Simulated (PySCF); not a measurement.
Match each property card to its molecule.

Structures:
1. `c1c[n-]cn1`
2. `N(BCl)B`
3. `C[c-]12->[Hf+]345([Cl])([Cl])([Cl])<-[cH]([cH]->3[cH]->41)[cH]->52`
4. `CC[NH][Sn]([CH3])([CH3])[CH3]`
5. `[NH3]->[In]([F])([F])[F]`

Card P (geometry PBE0-D3(BJ)/def2-SVP):
- Rotational constants A, B, C: 10.353, 9.679, 5.002 GHz
- Point group: C2v
- Largest of the computed one-bond spin–spin couplings (means over like bonds) (B3LYP/pcJ-1): 13C–1H +187.1, 13C–1H +173.1 (×2), 13C–13C +66.3, 15N–13C +2.7 (×2), 15N–13C +1.2 (×2) Hz
- Core binding energies (ΔSCF SCAN, pcX-2 on the ionised atom, pcseg-1 elsewhere, spin-free X2C): C1s 284.7 (×2), C1s 285.1, N1s 398.1 (×2) eV

Card Q (geometry PBE0-D3(BJ)/def2-SVP):
- Rotational constants A, B, C: 2.174, 1.029, 0.998 GHz
- Static isotropic polarisability (B3LYP/def2-SVPD): 113.6 au
- Point group: C1
- Strongest line among the 10 lowest singlet transitions (TDDFT B3LYP/def2-SVPD): S8 at 6.76 eV (183 nm, f = 0.086)
- HOMO energy (B3LYP/def2-SVPD): -5.86 eV

Card R (geometry PBE0-D3(BJ)/def2-SVP):
* Rotational constants A, B, C: 41.196, 2.568, 2.417 GHz
* Static isotropic polarisability (B3LYP/def2-SVPD): 52.9 au
* Isotropic shieldings of nuclei other than C and H, by class (GIAO HF/pcSseg-2): 64 (1 B), 68 (1 B), 103 (1 N), 853 (1 Cl) ppm
* Lowest triplet excitation (Tamm–Dancoff) (TDA B3LYP/def2-SVPD): 5.71 eV
* Strongest line among the 10 lowest singlet transitions (TDDFT B3LYP/def2-SVPD): S3 at 6.71 eV (185 nm, f = 0.348)

Card S (geometry PBE0-D3(BJ)/def2-SVP):
- Rotational constants A, B, C: 2.489, 2.457, 2.330 GHz
- Static isotropic polarisability (B3LYP/def2-SVPD): 42.6 au
- HOMO energy (B3LYP/def2-SVPD): -9.93 eV
- Isotropic shieldings of nuclei other than C and H, by class (GIAO KT2/pcSseg-1 (def2-TZVP on In)): 238 (1 N), 351 (3 F) ppm
- Strongest line among the 10 lowest singlet transitions (TDDFT B3LYP/def2-SVPD): S6 at 6.56 eV (189 nm, f = 0.106)

Card T (geometry PBE0-D3(BJ)/def2-SVP):
- Rotational constants A, B, C: 0.775, 0.617, 0.585 GHz
- Static isotropic polarisability (B3LYP/def2-SVPD): 143.0 au
- Dipole moment (B3LYP/def2-SVPD): 4.42 D
- Lowest singlet excitation (TDDFT B3LYP/def2-SVPD): 4.56 eV (272 nm, f = 0.002)
- 13C chemical shifts (computed TMS as zero) by class (GIAO KT2/pcSseg-1 (def2-TZVP on Hf)): 123.9 (1 C), 113.0 (2 C), 110.0 (2 C), 17.8 (1 C) ppm

All species are isolated and taken at one optimised geometry (atoms past krypton carry core potentials, spin–orbit coupling is left out); the electronic structure was computed with PySCF and density fitting. NMR classes are plain means over equivalent atoms (diastereotopic ones count apart unless rotation or inversion swaps them), as if these changed places fast.

Question: Which card belongs to which structure?

Answer: P = 1, Q = 4, R = 2, S = 5, T = 3. What ties each card to its structure:
- 1 (card P), [C3H3N2]-, monoisotopic mass 67.0 u, 5 heavy atoms: core lines of C and N; point group C2v; an asymmetric top with C = 5.002 GHz, the highest such constant on the cards.
- 2 (card R), B2ClH4N, monoisotopic mass 75.0 u, 4 heavy atoms: an asymmetric top with C = 2.417 GHz; polarisability 52.9 au for 38 electrons.
- 3 (card T), C6H7Cl3Hf, monoisotopic mass 363.9 u, 10 heavy atoms: 6 C in 4 classes; the least shielded carbon (123.9 ppm) is a carbon bonded to 3 C and Hf; an asymmetric top with C = 0.585 GHz, the lowest such constant on the cards; polarisability 143.0 au for 166 electrons, the largest shown; dipole 4.42 D. NMR values of atoms bound to Hf lack the spin–orbit term that these neighbours bring.
- 4 (card Q), C5H15NSn, monoisotopic mass 209.0 u, 7 heavy atoms: point group C1; an asymmetric top with C = 0.998 GHz; polarisability 113.6 au for 102 electrons.
- 5 (card S), F3H3InN, monoisotopic mass 188.9 u, 5 heavy atoms: a nearly oblate symmetric top with C = 2.330 GHz; polarisability 42.6 au for 86 electrons, the smallest shown.

Run times: 14 timed runs behind this (inputs of 8 to 22 atoms) needed 6.7 s to 10 min of wall time each (median 18 s), on one thread of various Arm Neoverse and Intel Xeon processors (where recorded). For example: HF/pcSseg-2 NMR shielding (8 atoms), 6.7 s; KT2/pcSseg-1 In:def2-TZVP NMR shielding (8 atoms), 10 s; B3LYP/pcJ-1 indirect spin-spin coupling (8 atoms), 16 s; PBE0-D3(BJ)/def2-SVP geometry optimisation (5 runs, 8 to 22 atoms), 10 s to 10 min each; TDDFT B3LYP/def2-SVPD (4 runs, 8 to 22 atoms), 11 s to 4.2 min each; KT2/pcSseg-1 Hf:def2-TZVP NMR shielding (17 atoms), 2.1 min. This isn't a like-for-like benchmark. Some hosts were shared with other jobs, which can slow a run.
